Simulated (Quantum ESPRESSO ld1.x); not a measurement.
The run below uses ld1.x (Quantum ESPRESSO 7.5).

```
 &input
    zed=54.0,
    iswitch=1,
    rel=1,
    lsd=1,
    dft='SLA-VWN',
    config='[Kr] 4d10 5s2 5p5',
    prefix='ld1',
    max_out_wfc=37,
    file_charge='ld1.rho',
 /
```

Command: `OMP_NUM_THREADS=1 ld1.x < ld1.in > ld1.out`

It prints:

```
     Program LD1 v.7.5 starts

     --------------------------- All-electron run ----------------------------

     scalar relativistic calculation

     atomic number is 54.00
     dft =SLA-VWN   lsd =1 sic =0 latt =0  beta=0.20 tr2=1.0E-14
     Exchange-correlation= SLA-VWN
                           (   1   2   0   0   0   0   0)
     mesh =2075 r(mesh) =  99.78481 a.u. xmin = -8.00 dx = 0.00800
     1 Ry =  13.60569312 eV, c = 137.03599908

     n l     nl                  e(Ry)          e(Ha)          e(eV)
     1 0     1S 1( 1.00)     -2524.3876     -1262.1938    -34346.0425
     2 0     2S 1( 1.00)      -393.5776      -196.7888     -5354.8964
     2 1     2P 1( 3.00)      -353.4225      -176.7113     -4808.5586
     3 0     3S 1( 1.00)       -81.0610       -40.5305     -1102.8915
     3 1     3P 1( 3.00)       -68.0911       -34.0456      -926.4269
     4 0     4S 1( 1.00)       -15.2215        -7.6107      -207.0986
     4 1     4P 1( 3.00)       -11.1079        -5.5539      -151.1301
     3 2     3D 1( 5.00)       -48.8035       -24.4018      -664.0056
     4 2     4D 1( 5.00)        -5.1118        -2.5559       -69.5500
     5 0     5S 1( 1.00)        -2.1769        -1.0885       -29.6186
     5 1     5P 1( 3.00)        -1.2834        -0.6417       -17.4613
     1 0     1S 2( 1.00)     -2524.3844     -1262.1922    -34345.9990
     2 0     2S 2( 1.00)      -393.5758      -196.7879     -5354.8718
     2 1     2P 2( 3.00)      -353.4199      -176.7100     -4808.5229
     3 0     3S 2( 1.00)       -81.0581       -40.5291     -1102.8522
     3 1     3P 2( 3.00)       -68.0880       -34.0440      -926.3841
     4 0     4S 2( 1.00)       -15.2153        -7.6076      -207.0140
     4 1     4P 2( 3.00)       -11.1010        -5.5505      -151.0368
     3 2     3D 2( 5.00)       -48.8005       -24.4003      -663.9653
     4 2     4D 2( 5.00)        -5.1016        -2.5508       -69.4114
     5 0     5S 2( 1.00)        -2.1327        -1.0664       -29.0170
     5 1     5P 2( 2.00)        -1.2396        -0.6198       -16.8654

     final scf error:  7.6E-15 reached in  33 iterations

     Etot =  -14881.845605 Ry,   -7440.922802 Ha, -202477.824403 eV
     Total magnetization:    1.00 Bohr mag.

     Ekin =   15646.358098 Ry,    7823.179049 Ha,  212879.546767 eV
     Encl =  -35993.244415 Ry,  -17996.622207 Ha, -489713.038008 eV
     Eh   =    5825.647754 Ry,    2912.823877 Ha,   79261.975583 eV
     Exc  =    -360.607042 Ry,    -180.303521 Ha,   -4906.308745 eV

     normalization and overlap integrals

     s(1S/1S) =  1.000000  <r> =   0.0267  <r2> =    0.0010  r(max) =   0.0172
     s(1S/2S) = -0.015648
     s(1S/3S) = -0.006626
     s(1S/4S) = -0.003073
     s(1S/5S) = -0.001185
     s(2S/2S) =  1.000000  <r> =   0.1147  <r2> =    0.0155  r(max) =   0.0970
     s(2S/3S) = -0.004093
     s(2S/4S) = -0.001824
     s(2S/5S) = -0.000698
     s(2P/2P) =  1.000000  <r> =   0.1003  <r2> =    0.0123  r(max) =   0.0775
     s(2P/3P) = -0.003336
     s(2P/4P) = -0.001396
     s(2P/5P) = -0.000467
     s(3S/3S) =  1.000000  <r> =   0.3069  <r2> =    0.1076  r(max) =   0.2789
     s(3S/4S) = -0.001241
     s(3S/5S) = -0.000462
     s(3P/3P) =  1.000000  <r> =   0.3047  <r2> =    0.1077  r(max) =   0.2723
     s(3P/4P) = -0.001054
     s(3P/5P) = -0.000344
     s(4S/4S) =  1.000000  <r> =   0.7169  <r2> =    0.5807  r(max) =   0.6617
     s(4S/5S) = -0.000299
     s(4P/4P) =  1.000000  <r> =   0.7652  <r2> =    0.6673  r(max) =   0.6942
     s(4P/5P) = -0.000222
     s(3D/3D) =  1.000000  <r> =   0.2811  <r2> =    0.0934  r(max) =   0.2265
     s(3D/4D) = -0.000725
     s(4D/4D) =  1.000000  <r> =   0.8775  <r2> =    0.8994  r(max) =   0.7460
     s(5S/5S) =  1.000000  <r> =   1.8188  <r2> =    3.7309  r(max) =   1.6080
     s(5P/5P) =  1.000000  <r> =   2.1796  <r2> =    5.4087  r(max) =   1.8720
     s(1S/1S) =  1.000000  <r> =   0.0267  <r2> =    0.0010  r(max) =   0.0172
     s(1S/2S) = -0.015648
     s(1S/3S) = -0.006626
     s(1S/4S) = -0.003073
     s(1S/5S) = -0.001188
     s(2S/2S) =  1.000000  <r> =   0.1147  <r2> =    0.0155  r(max) =   0.0970
     s(2S/3S) = -0.004093
     s(2S/4S) = -0.001824
     s(2S/5S) = -0.000700
     s(2P/2P) =  1.000000  <r> =   0.1003  <r2> =    0.0123  r(max) =   0.0775
     s(2P/3P) = -0.003336
     s(2P/4P) = -0.001396
     s(2P/5P) = -0.000466
     s(3S/3S) =  1.000000  <r> =   0.3069  <r2> =    0.1076  r(max) =   0.2789
     s(3S/4S) = -0.001241
     s(3S/5S) = -0.000464
     s(3P/3P) =  1.000000  <r> =   0.3047  <r2> =    0.1077  r(max) =   0.2723
     s(3P/4P) = -0.001054
     s(3P/5P) = -0.000343
     s(4S/4S) =  1.000000  <r> =   0.7168  <r2> =    0.5805  r(max) =   0.6617
     s(4S/5S) = -0.000299
     s(4P/4P) =  1.000000  <r> =   0.7650  <r2> =    0.6667  r(max) =   0.6942
     s(4P/5P) = -0.000222
     s(3D/3D) =  1.000000  <r> =   0.2811  <r2> =    0.0934  r(max) =   0.2265
     s(3D/4D) = -0.000726
     s(4D/4D) =  1.000000  <r> =   0.8762  <r2> =    0.8966  r(max) =   0.7460
     s(5S/5S) =  1.000000  <r> =   1.8185  <r2> =    3.7333  r(max) =   1.6080
     s(5P/5P) =  1.000000  <r> =   2.1898  <r2> =    5.4695  r(max) =   1.8720

     ------------------------ End of All-electron run ------------------------
```

Run on one thread of a shared host, so times are rough (Intel(R) Xeon(R) Processor @ 2.60GHz): 0.88 s of CPU time, 1.9 s wall, 33 iterations on 2075 mesh points.
